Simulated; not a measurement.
All-electron atom: Pr IV in [Kr] 4d10 4f4 5s2 5p4 (not the ground configuration). Calculated with a radial shooting solver on a logarithmic mesh with Libxc functionals: scalar-relativistic Kohn-Sham, XLYP, spin-polarised, spherical densities, finite nucleus; open shells are filled with parallel spins first (spin-orbit coupling, left out, can overturn this in heavy ions); Fermi nuclear charge, rms radius 4.8919 fm.

Normalised radial functions P(r) = r R(r), r in bohr:

r	5s down
0.0008518	0.0308
0.001127	0.0390
0.001491	0.0490
0.001973	0.0611
0.002611	0.0754
0.003454	0.0918
0.00457	0.1094
0.005999	0.1264
0.007938	0.1410
0.0105	0.1483
0.0139	0.1417
0.01839	0.1137
0.02433	0.0573
0.03219	-0.0285
0.04259	-0.1313
0.05635	-0.2171
0.07456	-0.2316
0.09865	-0.1253
0.1305	0.0929
0.1713	0.3014
0.2267	0.3221
0.2999	0.0404
0.3969	-0.3695
0.5251	-0.5060
0.6948	-0.1318
0.9193	0.5099
1.216	0.9299
1.609	0.8856
2.129	0.5423
2.818	0.2153
3.728	0.0520
4.933	0.0064

5s down: eigenvalue -60.549 eV, 4 radial nodes at r = 0.0296, 0.117, 0.308, 0.738 bohr, <r> = 1.51 bohr, 90 % of the charge inside 2.17 bohr.

Timing: the run behind this needed 0.27 s of wall time on one thread (processor not recorded).
